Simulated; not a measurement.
Tetraethynylporphyrin complexes: binding per atom (eV) at several levels, gas phase, relaxed structures. Core potentials for Ru in the def2 sets, no spin–orbit coupling. Binding counts from free atoms in the multiplicity of their measured ground term, without zero-point energy. Singlets are spin-restricted. Names give formal oxidation states. A dash marks a value that wasn't run or was left out as unsound. The structures are stationary points that may keep the symmetry of their start. Remarks come from the PBE and PBE0 runs and from stability tests at other levels; not every state was tested.

| species | state | geometry | PBE-D4/def2-SVP | r2SCAN-D4/def2-SVP | PBE0-D4/def2-SVP | remarks |
| --- | --- | --- | --- | --- | --- | --- |
| Ni tetraethynylporphyrin (C28H12N4Ni) | singlet | PBE-D4/def2-SVP | 5.98 | 5.71 | 5.78 | restricted SCF unstable in HF |
| Co tetraethynylporphyrin (C28H12CoN4) | doublet | PBE-D4/def2-SVP | 5.98 | 5.71 | 5.78 | – |
| MnN tetraethynylporphyrin (C28H12MnN5) | singlet | r2SCAN-D4/def2-SVP | 5.93 | 5.64 | 5.69 | restricted SCF unstable in HF |
| MnCl tetraethynylporphyrin (C28H12ClMnN4) | quintet | PBE-D4/def2-SVP | 5.90 | – | 5.70 | – |
| RuCO tetraethynylporphyrin (C29H12N4ORu) | singlet | PBE-D4/def2-SVP | 6.04 | 5.76 | 5.83 | restricted SCF unstable in HF |

Time and hardware: 43 timed runs behind this (inputs of 45 to 47 atoms) took 6 to 68 s of wall time each (median 18 s), on one NVIDIA H100 GPU, with 2 to 4 threads of AMD EPYC 7R13. The hosts and some GPUs were shared, and the program was a development build.
